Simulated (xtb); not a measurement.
Calculation: GFN2-xTB (xtb 6.7.1).

```
xtb start.xyz --ohess tight --gfn 2 --chrg 0 --uhf 0 --iterations 400

# start.xyz
6

C     -0.552406     0.028499    -0.043824
Si     1.220655     0.352959    -0.503840
H     -1.157196     0.942653    -0.221589
H     -0.693745    -0.228542     1.012461
H     -0.984488    -0.811128    -0.645069
H      2.167179    -0.284441     0.401861
```

Output:

```
[...]
          :  Hamiltonian                  GFN2-xTB          :
          :  restarted?                      false          :
          :  GBSA solvation                  false          :
          :  PC potential                    false          :
          :  electronic temp.          300.0000000     K    :
          :  accuracy                    1.0000000          :
          :  -> integral cutoff          0.2500000E+02      :
          :  -> integral neglect         0.1000000E-07      :
          :  -> SCF convergence          0.1000000E-05 Eh   :
          :  -> wf. convergence          0.1000000E-03 e    :
          :  Broyden damping             0.4000000          :
          :  net charge                          0          :
          :  unpaired electrons                  0          :
          ...................................................

 iter      E             dE          RMSdq      gap      omega  full diag
   1     -5.8996914 -0.589969E+01  0.398E-05    2.26       0.0  T
   2     -5.8996914 -0.107470E-12  0.242E-05    2.26    1687.2  T
   3     -5.8996914 -0.150990E-13  0.798E-06    2.26    5118.3  T

   *** convergence criteria satisfied after 3 iterations ***

         #    Occupation            Energy/Eh            Energy/eV
      -------------------------------------------------------------
         1        2.0000           -0.6401032             -17.4181
         2        2.0000           -0.5374772             -14.6255
         3        2.0000           -0.4534698             -12.3395
         4        2.0000           -0.4525449             -12.3144
         5        2.0000           -0.3849692             -10.4755
         6        2.0000           -0.3135784              -8.5329 (HOMO)
         7                         -0.2305710              -6.2742 (LUMO)
         8                         -0.1645005              -4.4763
         9                         -0.0917158              -2.4957
        10                         -0.0544147              -1.4807
        11                         -0.0371820              -1.0118
       ...                                ...                  ...
        17                          0.6334591              17.2373
      -------------------------------------------------------------
                  HL-Gap            0.0830074 Eh            2.2587 eV
             Fermi-level           -0.2720747 Eh           -7.4035 eV


         :::::::::::::::::::::::::::::::::::::::::::::::::::::
         ::                     SUMMARY                     ::
         :::::::::::::::::::::::::::::::::::::::::::::::::::::
         :: total energy              -5.831279133666 Eh    ::
         :: gradient norm              0.000164821788 Eh/a0 ::
         :: HOMO-LUMO gap              2.258746043339 eV    ::
         ::.................................................::
         :: SCC energy                -5.899691316816 Eh    ::
         :: -> isotropic ES            0.003911198008 Eh    ::
         :: -> anisotropic ES         -0.001194809148 Eh    ::
         :: -> anisotropic XC         -0.006408338993 Eh    ::
         :: -> dispersion             -0.002268180852 Eh    ::
         :: repulsion energy           0.068412183149 Eh    ::
         :: add. restraining           0.000000000000 Eh    ::
         :: total charge              -0.000000000000 e     ::
         :::::::::::::::::::::::::::::::::::::::::::::::::::::

           -------------------------------------------------
          |                Numerical Hessian                |
           -------------------------------------------------
step length          :   0.00500
SCC accuracy         :   0.30000
Hessian scale factor :   1.00000
frozen atoms in %    :   0.00000    0
RMS gradient         :   0.00016
estimated CPU  time      0.00 min
estimated wall time      0.00 min

writing file <hessian>.

 projected vibrational frequencies (cm⁻¹)
eigval :       -0.00    -0.00     0.00     0.00     0.00     0.00
eigval :      155.92   652.30   702.72   708.28   876.40  1372.24
eigval :     1489.86  1506.02  1959.23  2982.93  2983.30  3011.41
           -------------------------------------------------
          |                Property Printout                |
           -------------------------------------------------

    * Orbital Energies and Occupations

         #    Occupation            Energy/Eh            Energy/eV
      -------------------------------------------------------------
         1        2.0000           -0.6401033             -17.4181
         2        2.0000           -0.5374772             -14.6255
         3        2.0000           -0.4534698             -12.3395
         4        2.0000           -0.4525450             -12.3144
         5        2.0000           -0.3849692             -10.4755
         6        2.0000           -0.3135784              -8.5329 (HOMO)
         7                         -0.2305710              -6.2742 (LUMO)
         8                         -0.1645005              -4.4763
         9                         -0.0917159              -2.4957
        10                         -0.0544147              -1.4807
        11                         -0.0371820              -1.0118
        12                         -0.0083358              -0.2268
        13                          0.2100390               5.7155
        14                          0.2306420               6.2761
        15                          0.2378101               6.4711
        16                          0.3679397              10.0121
        17                          0.6334591              17.2373
      -------------------------------------------------------------
                  HL-Gap            0.0830074 Eh            2.2587 eV
             Fermi-level           -0.2720747 Eh           -7.4035 eV

     #   Z          covCN         q      C6AA      α(0)
     1   6 C        3.646    -0.190    24.627     7.132
     2  14 Si       1.779     0.297   189.202    29.233
     3   1 H        0.925    -0.003     3.105     2.756
     4   1 H        0.924     0.009     2.903     2.664
Molecule has the following symmetry elements: (sigma)
It seems to be the Cs point group
     5   1 H        0.924     0.009     2.905     2.665
     6   1 H        0.907    -0.123     6.433     3.968

 Mol. C6AA /au·bohr⁶  :        679.652748
 Mol. C8AA /au·bohr⁸  :      28140.652039
 Mol. α(0) /au        :         48.417589

Wiberg/Mayer (AO) data.
largest (>0.10) Wiberg bond orders for each atom

 ---------------------------------------------------------------------------
     #   Z sym  total        # sym  WBO       # sym  WBO       # sym  WBO
 ---------------------------------------------------------------------------
     1   6 C    3.960 --     3 H    0.996     5 H    0.984     4 H    0.984
                             2 Si   0.966
     2  14 Si   1.950 --     1 C    0.966     6 H    0.952
     3   1 H    1.000 --     1 C    0.996
     4   1 H    1.000 --     1 C    0.984
     5   1 H    1.000 --     1 C    0.984
     6   1 H    0.985 --     2 Si   0.952
 ---------------------------------------------------------------------------

Topologies differ in total number of bonds
Writing topology from bond orders to xtbtopo.mol

molecular dipole:
                 x           y           z       tot (Debye)
 q only:        0.426       0.444      -0.231
   full:       -0.101      -0.213       0.109       0.659
molecular quadrupole (traceless):
                xx          xy          yy          xz          yz          zz
 q only:       -0.417       2.088       0.350      -1.041      -0.256       0.067
  q+dip:       -1.127      -1.092       0.293       0.589       0.395       0.834
   full:       -1.013      -1.448      -1.293       0.815       2.460       2.305

           -------------------------------------------------
          |                Geometry Summary                 |
           -------------------------------------------------

      molecular mass/u    :       44.1279976
   center of mass at/Å    :        0.6449610       0.4149138      -0.2201083
  moments of inertia/u·Å² :        0.5228749E+01   0.4179639E+02   0.4391178E+02
rotational constants/cm⁻¹ :        0.3224028E+01   0.4033275E+00   0.3838977E+00

 * 3 selected distances

     #   Z          #   Z                                           value/Å
     1   6 C        3   1 H                                       1.0888717 (min)
     1   6 C        4   1 H                                       1.0906777 (max)
     1   6 C        5   1 H                                       1.0906563

 * 1 distinct bonds (by element types)

   Z      Z             #   av. dist./Å        max./Å        min./Å
   1 H    6 C           3     1.0900686     1.0906777     1.0888717

           -------------------------------------------------
          |               Frequency Printout                |
           -------------------------------------------------
 projected vibrational frequencies (cm⁻¹)
eigval :       -0.00    -0.00     0.00     0.00     0.00     0.00
eigval :      155.92   652.30   702.72   708.28   876.40  1372.24
eigval :     1489.86  1506.02  1959.23  2982.93  2983.30  3011.41
 reduced masses (amu)
   1:  2.79   2: 24.54   3: 24.09   4: 21.47   5: 10.52   6:  9.49   7:  1.80   8:  1.78
   9: 15.87  10:  2.89  11:  3.86  12:  2.97  13:  1.61  14:  1.64  15:  1.89  16:  1.87
  17:  1.69  18:  1.61
 IR intensities (km·mol⁻¹)
   1:  1.35   2:  0.21   3:  0.25   4:  0.05   5:  0.32   6:  0.39   7:  3.17   8: 55.82
   9: 89.27  10:  1.80  11:108.63  12:  1.23  13:  0.23  14:  0.46  15:607.44  16: 26.40
  17: 34.09  18: 31.32
 Raman intensities (Ä⁴*amu⁻¹)
   1:  0.00   2:  0.00   3:  0.00   4:  0.00   5:  0.00   6:  0.00   7:  0.00   8:  0.00
   9:  0.00  10:  0.00  11:  0.00  12:  0.00  13:  0.00  14:  0.00  15:  0.00  16:  0.00
  17:  0.00  18:  0.00
 output can be read by thermo (or use thermo option).
 writing <g98.out> molden fake output.
 recommended (thermochemical) frequency scaling factor: 1.0
           -------------------------------------------------
          |             Thermodynamic Functions             |
           -------------------------------------------------

cs  symmetry found (for desy threshold:  0.10E+00) used in thermo

          ...................................................
          :                      SETUP                      :
          :.................................................:
          :  # frequencies                          12      :
          :  # imaginary freq.                       0      :
          :  linear?                             false      :
          :  only rotor calc.                    false      :
          :  symmetry                               cs      :
          :  rotational number                       1      :
          :  scaling factor                  1.0000000      :
          :  rotor cutoff                   50.0000000 cm⁻¹ :
          :  imag. cutoff                  -20.0000000 cm⁻¹ :
          :.................................................:

    mode    ω/cm⁻¹     T·S(HO)/kcal·mol⁻¹    T·S(FR)/kcal·mol⁻¹   T·S(vib)
   ------------------------------------------------------------------------
       1    155.92    -0.77479 ( 98.95%)    -0.71857 (  1.05%)    -0.77420
   ------------------------------------------------------------------------

   temp. (K)  partition function   enthalpy   heat capacity  entropy
                                   cal/mol     cal/K/mol   cal/K/mol   J/K/mol
 298.15  VIB   2.15                  668.560      5.262      3.763
         ROT  0.748E+04              888.752      2.981     20.708
         INT  0.161E+05             1557.312      8.243     24.471
         TR   0.284E+27             1481.254      4.968     37.263
         TOT                        3038.5664    13.2114    61.7338   258.2941

       T/K    H(0)-H(T)+PV         H(T)/Eh          T*S/Eh         G(T)/Eh
   ------------------------------------------------------------------------
    298.15    0.484226E-02    0.467619E-01    0.293317E-01    0.174302E-01
   ------------------------------------------------------------------------

         :::::::::::::::::::::::::::::::::::::::::::::::::::::
         ::                  THERMODYNAMIC                  ::
         :::::::::::::::::::::::::::::::::::::::::::::::::::::
         :: total free energy          -5.813848910045 Eh   ::
         ::.................................................::
         :: total energy               -5.831279133666 Eh   ::
         :: zero point energy           0.041919666341 Eh   ::
         :: G(RRHO) w/o ZPVE           -0.024489442720 Eh   ::
         :: G(RRHO) contrib.            0.017430223621 Eh   ::
         :::::::::::::::::::::::::::::::::::::::::::::::::::::

optimized geometry written to: xtbopt.xyz

           -------------------------------------------------
          | TOTAL ENERGY               -5.831279133666 Eh   |
          | TOTAL ENTHALPY             -5.784517203592 Eh   |
          | TOTAL FREE ENERGY          -5.813848910045 Eh   |
          | GRADIENT NORM               0.000164834612 Eh/α |
          | HOMO-LUMO GAP               2.258746299144 eV   |
           -------------------------------------------------

------------------------------------------------------------------------
```

Cost: roughly 0.07 core-seconds.
